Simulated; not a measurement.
`C[S][Zn][Br]` + H₂S → `C[S][Zn][SH]` + HBr at 700 K and 1 bar (ligand exchange at a Zn–Br bond).

Gas-phase electronic energies from the program, PBE0-D4/def2-TZVP geometries. CBS: MP2 limit from def2 TZ/QZ plus the TZ coupled-cluster correction, frozen cores. This one scheme is used for every species. For Br outer-core shells are correlated without core-valence functions, which leaves a few kJ/mol of doubt a bond. Scalar relativity is left out up to krypton. One conformer a species, not always the lowest.

| species | CCSD(T)/CBS energy (Eh) | H − E (kJ/mol) | S (J/(mol·K)) |
| --- | --- | --- | --- |
| `C[S][Zn][Br]` | -4789.42259 | 165.9 | 446.9 |
| H₂S | -398.97279 | 64.8 | 236.9 |
| `C[S][Zn][SH]` | -2614.45500 | 194.8 | 464.3 |
| HBr | -2573.91920 | 36.5 | 223.7 |

H − E and S are ideal-gas, rigid-rotor, harmonic terms from PBE0-D4/def2-TZVP, for one conformer and one mirror image of each species. 1 Eh = 2625.50 kJ/mol, R = 8.31446 J/(mol·K).

By hand: ΔE, ΔH, ΔS and ΔG.

ΔE = (-2614.45500) + (-2573.91920) − (-4789.42259) − (-398.97279) = 0.02118 Eh = 55.6 kJ/mol. Δ(H − E) = 194.8 + 36.5 − 165.9 − 64.8 = 0.6, so ΔH = 56.2 kJ/mol. ΔS = 464.3 + 223.7 − 446.9 − 236.9 = 4.2 J/(mol·K). ΔG = 56.2 − 700 × (4.2)/1000 = 53.3 kJ/mol.

By hand: the equilibrium constant, and the temperature at which ΔG would vanish if ΔH and ΔS stayed fixed.

log₁₀ K = −ΔG/(RT ln 10) = -4.0. ΔG = 0 at ΔH/ΔS = 13381 K, far beyond where these terms or the molecules hold.

The number of gas molecules stays the same, so ΔS is small and ΔH decides. A doubt of 5 kJ/mol in ΔE shifts log₁₀ K by 0.4 here. Other conformers and mirror images would add mixing entropy, several J/(mol·K) or more a flexible species. These are equilibria of isolated gas molecules and say nothing of rates. Largest T1 diagnostic: 0.014 (customary marks: 0.02 for closed shells, 0.045 for open ones).

Wall-clock times of runs on species here (2 to 8 atoms): PBE0-D4/def2-TZVP relaxation (4 runs), 0.6 to 59 s each; PBE0-D4/def2-TZVP vibrational analysis (4 runs), 2.9 to 87 s each. They ran on 2 to 4 threads of AMD EPYC 7R13 or Intel Xeon Platinum 8581C (where recorded). Some hosts were shared with other jobs. The program was a development build.
